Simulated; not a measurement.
Problem. These are the eigenvalues of the occupied orbitals of an atom or ion with whole-number occupations (eV). Method: Dirac Kohn-Sham, PW91, spin-unpolarised, spherical densities, finite nucleus; Fermi nuclear charge, rms radius of each element as measured or else 0.836 A^(1/3) + 0.57 fm; computed with a radial shooting solver on a logarithmic mesh with Libxc functionals.

| orbital | eigenvalue |
|---|---|
| 1s1/2 | -157149.8 |
| 2s1/2 | -30845.93 |
| 2p1/2 | -29937.99 |
| 2p3/2 | -22744.89 |
| 3s1/2 | -8093.215 |
| 3p1/2 | -7662.040 |
| 3p3/2 | -5952.657 |
| 3d3/2 | -5275.651 |
| 3d5/2 | -4958.111 |
| 4s1/2 | -2218.196 |
| 4p1/2 | -2013.498 |
| 4p3/2 | -1541.368 |
| 4d3/2 | -1219.830 |
| 4d5/2 | -1138.141 |
| 4f5/2 | -714.5348 |
| 4f7/2 | -691.3241 |
| 5s1/2 | -539.1269 |
| 5p1/2 | -452.0704 |
| 5p3/2 | -325.5224 |
| 5d3/2 | -198.3783 |
| 5d5/2 | -179.9033 |
| 6s1/2 | -95.4145 |
| 6p1/2 | -68.1995 |
| 6p3/2 | -47.4076 |
| 5f5/2 | -37.6081 |
| 5f7/2 | -34.6104 |
| 7s1/2 | -20.3539 |

Which element is it, and in what charge state? The configuration may be excited. Open shells, if any, fill j = l - 1/2 first.

Solution. Z = 104, rutherfordium, charge +2: Rf2+ in [Rn] 5f14 7s2. The list shows which subshells hold electrons but not how many an open one holds; the 1s level, -5775.1 hartree, gives Z - s = 107.5 by -(Z - s)^2/2, which with screening and relativity narrows Z to a few neighbours, and the depths of the outer levels then fix element, charge and occupations together.

The run behind this took 0.26 s of wall time on one thread (processor not recorded).
